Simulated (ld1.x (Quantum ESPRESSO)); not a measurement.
# Which change was made? (Er, TM semilocal)

- Element: erbium (Er)
- Generator: ld1.x (Quantum ESPRESSO) 7.5
- Type: norm-conserving Troullier–Martins (semilocal form)
- Functional: PBEsol
- Relativity: scalar-relativistic
- Frozen core: [Kr] 4d10
- Valence charge: 22
- Reference configuration: 4f12 5s2 5p6 5d0 6s2 6p0
- Partial waves: 5s (bound): rc 1.40 bohr; 5d (bound, empty): rc 2.40 bohr; 4f (bound): rc 0.85 bohr; 5p (bound): rc 2.45 bohr
- Local potential: the p channel
- Core correction: none

Occupied shells without a wave of their own: 6s. They enter only through the test configuration that unscreens the potential.

Cutoffs, loose and tight: the cutoffs (Ry, on a coarse ladder) from which the occupation-weighted sum of valence levels, in a spherical-Bessel basis at the reference potential, stays within 10 and 1 mRy of its value at 400 Ry. They do not see the model core or the augmentation charge, which bear on the density cutoff. Test errors are all-electron minus pseudo excitation energies from the reference, over the configurations 4f12 5s2 5p6 5d0 6s1 6p0; 4f12 5s2 5p6 5d0 6s0 6p0; 4f11 5s2 5p6 5d0 6s0 6p0; 4f12 5s2 5p6 5d0 6s1.5 6p0; 4f11 5s2 5p6 5d1 6s1 6p0; 4f12 5s2 5p6 5d1 6s0 6p0; 4f12 5s1 5p6 5d0 6s2 6p0; variants that change the core or the reference have their own tests.

The base gives: outcome: generated; bound ghosts: not determined; largest test error (meV): -233.

Problem. After one change the result is: outcome: failed: invmat: error in DGETRF. Which change was it?
A. wave 5s (bound): rc 1.40 bohr becomes 5s (bound): rc 1.78 bohr
B. all radii scaled by about 0.88 (s 1.24, p 2.16, d 2.12, f 0.76 bohr)
C. type PAW, which also changes the form from semilocal to separable; waves now 5s (bound): rc 1.40 bohr; 6s (bound): rc 1.40 bohr; 5p (bound): rcut 2.15, rcutus 2.45 bohr; 6p (bound): rcut 2.15, rcutus 2.45 bohr; 5d (bound): rcut 2.10, rcutus 2.40 bohr; 5d channel at 1.35 Ry: rcut 2.10, rcutus 2.40 bohr; 4f (bound): rcut 0.75, rcutus 0.85 bohr; 4f channel at 0.2 Ry: rcut 0.75, rcutus 0.85 bohr; local potential all-electron potential smoothed inside 0.65 bohr (lloc = -2); core correction a·sin(br)/r model core, default radius (ld1.x builds one for every PAW set, though the input has nlcc=.false.); augmentation BESSEL, radius 0.60 bohr
D. reference 4f12 5s2 5p6 5d0 6s0.5 6p0

Solution. C. The others give: wave 5s (bound): rc 1.40 bohr becomes 5s (bound): rc 1.78 bohr → outcome: generated, misses its reference levels by 0.41 eV; bound ghosts: not determined; largest test error (meV): -2399 | all radii scaled by about 0.88 (s 1.24, p 2.16, d 2.12, f 0.76 bohr) → outcome: failed: the pseudo-atom did not reach self-consistency | reference 4f12 5s2 5p6 5d0 6s0.5 6p0 → outcome: generated; bound ghosts: not determined; largest test error (meV): -3536. In the semilocal form every listed channel keeps its own potential, so the choice of the local channel does not act on these tests. It acts once the file is put into the separable form.

Run times: 5 timed runs behind this (2 unconverged or failed) lasted 0.16 to 7.5 s of wall time each (median 3.7 s), on one thread (processor not recorded).
